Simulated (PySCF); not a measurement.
**Distorted geometries of [La(MeCOO)]2+**

[La(MeCOO)]2+ (singlet). PySCF 2.14.0, RKS TPSS, La lcecp-1-SVP with ECP46, O def2-SVP, C def2-SVP, H def2-SVP; non-relativistic Hamiltonian with scalar-relativistic core potentials where named; density fitting; no spin-orbit coupling. Relaxed geometry:

```xyz
8

La    0.0170    0.0000   -0.6331
O     1.0911    0.0000    1.3418
O    -1.1038    0.0000    1.3226
C    -0.0151    0.0000    2.0570
C    -0.0251    0.0000    3.5240
H    -1.0521    0.0000    3.9151
H     0.5440   -0.8815    3.8852
H     0.5440    0.8815    3.8852
```

Problem. Order these distorted geometries by energy above the relaxed one, lowest first.
A.
```xyz
8

La   -0.0889   -0.0894   -0.7695
O     1.0749    0.0258    1.2454
O    -1.1363   -0.0603    1.3960
C     0.0916    0.1999    2.1394
C    -0.0504   -0.0762    3.6251
H    -0.9238    0.0838    3.9851
H     0.5340   -0.9414    3.7795
H     0.4990    0.8578    3.8966
```
B.
```xyz
8

La   -0.0194   -0.0106   -0.6625
O     1.0332    0.0093    1.2925
O    -1.1205    0.0377    1.3006
C     0.0165    0.0376    2.0069
C     0.0411   -0.0092    3.6198
H    -1.0262   -0.0320    3.9406
H     0.5413   -0.9296    3.9082
H     0.5340    0.8968    3.8916
```
C.
```xyz
8

La    0.3055    0.0024   -0.4773
O     1.0841   -0.2142    1.3735
O    -1.3079    0.0315    1.5053
C     0.1374   -0.0006    1.9570
C    -0.0834    0.0574    3.5645
H    -1.1052    0.0351    3.8654
H     0.6662   -0.8353    3.8449
H     0.3033    0.9236    3.6643
```

Solution. B (0.45 eV), A (2.09 eV), C (4.77 eV).

Problem. Which forces (eV/Å) act in the one that lies 4.77 eV up?

Solution. 
```
La   -3.68   0.48  -4.72
O    12.51  -2.39  -3.51
O     6.18   0.09  -3.56
C   -17.49   1.28  12.99
C     1.76  -7.82  -3.85
H    -1.09  -0.49   0.04
H    -1.67   1.93   0.37
H     3.47   6.92   2.25
```
Forces carry noise of the integration grid, about 0.01 to 0.03 eV/Å.

No frequency check is given that shows the relaxed geometry to be a minimum.

Time and hardware: 4 timed runs behind this (inputs of 8 atoms) needed 11 to 64 s of wall time each, on 2 threads of Arm Neoverse N1. The hosts were shared, so the times are rough.
